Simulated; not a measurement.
Reactions of C₃H₅NO (`C=C(O)C=N`).

Isolated molecules relaxed with PBE0-D4/def2-TZVP; ΔE leaves out vibrations. CCSD(T)/CBS is the MP2 limit (def2-TZVPP, def2-QZVPP) plus CCSD(T) − MP2 in def2-TZVPP, frozen cores. This one scheme is used for every species, atoms too. DFT in def2-TZVPP. No spin–orbit coupling; open shells (•) take unrestricted orbitals. Spin–orbit coupling would lower the free atoms: a little for C, O. Each species was taken in one conformer, which may not be the lowest.

```
                                 reaction  CCSD(T)/CBS(def2) (kJ/mol)
      `C=C(O)C=N` → 3 C• + 5 H• + N• + O•                        4175
                 `C=C(O)C=N` → `NC1CC1=O`                         120
                  `C=C(O)C=N` → `COC=C=N`                           ?
                   `C=C(O)C=N` → `CCOC#N`                           ?
  `C=C(O)C=N` + `BF` → `C=C(O)BF` + `C=N`                           2
 `C=C(O)C=N` + CH₃OH → `C=C(C=N)OC` + H₂O                          18
        `C=C(O)C=N` + H₂ → `C=CC=N` + H₂O                         -47
                 `C=C(O)C=N` → `N=CC1CO1`                           ?
`C=C(O)C=N` + CH₃NH₂ → `C=C(O)NC` + `C=N`                          39
               `C=C(O)C=N` → `CC1=C(O)N1`                         251
```

(1) Fill in the missing values. (Best estimate.)

Largest T1 diagnostic: 0.014, for `NC1CC1=O`.

Answers

(1) The program gave: `C=C(O)C=N` → `COC=C=N`: +151.3 kJ/mol; `C=C(O)C=N` → `CCOC#N`: +27.7 kJ/mol; `C=C(O)C=N` → `N=CC1CO1`: +99.2 kJ/mol.

Wall times of runs on species here (2 to 13 atoms): PBE0-D4/def2-TZVPP single point (16 runs), 0.05 to 4.1 s each; PBE0-D4/def2-TZVP relaxation (16 runs), 0.15 to 75 s each; MP2/def2-QZVPP single point (11 runs), 4.9 to 40 s each; PBE0-D4/def2-TZVP vibrational analysis (16 runs), 0.15 s to 3.8 min each. They ran on 2 to 4 threads of various AMD EPYC and Arm Neoverse processors (where recorded). Some hosts were shared, and the program was a development build.
